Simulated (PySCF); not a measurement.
Spectroscopy problems

Level of theory: shieldings: GIAO PBE0/pcSseg-1, GFN2-xTB geometry, in PySCF (gas phase, single conformer, relativity neglected, rapidly exchanging positions averaged).

Scale: 1H (31.72 ppm) and 13C (186.93 ppm) vs TMS (reference shieldings calculated alike). Splittings of carbon signals by F and P are missing where no couplings were computed. Where no couplings were computed, multiplicities follow the n + 1 count of equivalent neighbours, and m marks all less simple cases (inequivalent or close neighbours, rings, F or P nearby). Acid and N–H amide carbonyl carbons lie up to 10 ppm further downfield in solution (hydrogen bonding). Shifts are as computed. Against solution values, carbons near 30 ppm lie about +3 ppm off and those near 130 ppm about +5 ppm. Of 1211 compounds with measured shifts, 218 miss one by over three times the rms of a fit or turn the order of signals round; such compounds aren't used in these exercises. Groups on amide-type nitrogens are kept apart (slow C–N rotation). OH and NH positions are gas-phase values without hydrogen bonding to other molecules.

Problem. C$_{5}$H$_{9}$FN$_{2}$Si. 1H NMR (400 MHz, computed): δ 4.33 (m, 1H), 3.96 (m, 1H), 3.43 (m, 1H), 3.17 (m, 1H), 2.74 (m, 1H), 2.68 (m, 1H), 2.53 (m, 1H), 1.66 (m, 1H), -0.56 (br s, 1H). 13C{1H} NMR (computed): δ 124.0, 82.3, 49.4, 44.3, 36.2. Identify the compound.

Solution. SMILES N#C[C@]1(F)CCNC[SiH2]1. The formula gives 3 degrees of unsaturation (1 ring in the answer). 5 carbon signals for 5 carbons: no two carbons are equivalent. Carbon types of the structure: 2 × C, 3 × CH2, leaving 3 H on heteroatoms. δC 124.0: nitrile carbon; C≡N carbons fall here, among the sp2 signals but without a proton. δC 82.3: fully substituted sp3 carbon bonded to F and Si, α to a nitrile; deshielded by the electronegative neighbour. δC 49.4: sp3 CH2 bonded to N; deshielded by the electronegative neighbour. δC 36.2: sp3 CH2 bonded to N and Si; pulled downfield by the heteroatom.

The shifts were computed for this structure.

Problem. C$_{5}$H$_{9}$NO$_{2}$. 1H NMR (300 MHz, computed): δ 6.17 (br, 1H), 5.80 (br s, 1H), 4.54 (br, 1H), 4.46 (br s, 1H), 3.81 (q, 2H), 1.47 (t, 3H). 13C{1H} NMR (computed): δ 162.9 (C), 161.1 (C), 95.7 (CH2), 66.2 (CH2), 17.4 (CH3). Identify the compound.

Solution. `InChI=1S/C5H9NO2/c1-3-8-4(2)5(6)7/h2-3H2,1H3,(H2,6,7)`. The formula gives 2 degrees of unsaturation (no ring in the answer). 5 carbon signals for 5 carbons: no two carbons are equivalent. Carbon types of the structure: 2 × C, 2 × CH2, 1 × CH3, leaving 2 H on heteroatoms. δC 162.9: amide carbonyl carbon; lone-pair donation from the attached heteroatom keeps it upfield of a ketone carbonyl. δC 161.1: alkene carbon bearing oxygen; an sp2 carbon further deshielded by the attached heteroatom. δC 95.7: β carbon of a C=C–C=O unit. δC 66.2: sp3 CH2 bonded to O; the inductive effect lowers its shielding.

The data come from this structure; uniqueness wasn't tested.

Timing: of two timed runs behind this (PBE0/pcSseg-1 NMR shielding; inputs of 17 to 18 atoms), the shorter took 25 s of wall time and the longer 2.2 min, on one thread of Arm Neoverse V2 or Intel Xeon at 2.5 GHz. The hosts were shared, so the times are rough.
